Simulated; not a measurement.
Consider the redistribution: `[CH3][GeH]([F])[SiH3]` + `N=C(F)[SiH3]` → `N=C([SiH3])[SiH3]` + `[CH3][GeH]([F])[F]`.

Isolated molecules relaxed with PBE0-D4/def2-TZVP; ΔE leaves out vibrations. CCSD(T)/CBS is the MP2 limit (def2-TZVPP, def2-QZVPP) plus CCSD(T) − MP2 in def2-TZVPP, frozen cores. For Ge outer-core shells are correlated without core-valence functions, which leaves a few kJ/mol of doubt a bond. Scalar relativity is left out up to krypton. Each species was taken in one conformer, which may not be the lowest.

```csv
species,SCS-MP2/def2-QZVPP energy (Eh)
`[CH3][GeH]([F])[SiH3]`,-2506.94423
`N=C(F)[SiH3]`,-483.89498
`N=C([SiH3])[SiH3]`,-674.97796
`[CH3][GeH]([F])[F]`,-2315.89794
```

(1) Work out ΔE.

Largest T1 diagnostic among the species: 0.014.

Answers

(1) ΔE = (-674.97796) + (-2315.89794) − (-2506.94423) − (-483.89498) = -0.03669 Eh = -96.3 kJ/mol. CCSD(T)/CBS gives -85.9 kJ/mol.

From PBE to PBE0 (25 % exact exchange), in def2-TZVPP and without D4, ΔE moves by −6.1 kJ/mol. Leaving LDA and LC-ωPBE aside and taking each functional with its dispersion term where it has one, the values, not all of them listed here, spread over 21.6 kJ/mol, from BHLYP-D4 to PBE-D4. LDA lies +6.6 kJ/mol from PBE without D4. The D4 term adds −3.6 kJ/mol with B3LYP and −1.8 kJ/mol with PBE0; it sums over pairs of atoms, weighted by their polarisabilities, and B3LYP, whose exchange is more repulsive, gets the larger term.

B3LYP here is the variant with VWN-RPA as its local correlation; programs differ in this.

Wall times of runs on species here (8 to 11 atoms): PBE-D4/def2-TZVPP single point (4 runs), 2 to 4.2 s each; BHLYP-D4/def2-TZVPP single point (4 runs), 2.1 to 5 s each; PBE0-D4/def2-TZVP relaxation (4 runs), 19 to 45 s each; CCSD(T)/def2-TZVPP single point (4 runs), 46 s to 9.1 min each. They ran on 2 to 4 threads of Arm Neoverse V1 or Arm Neoverse V2 (where recorded). Some hosts were shared, and the program was a development build.
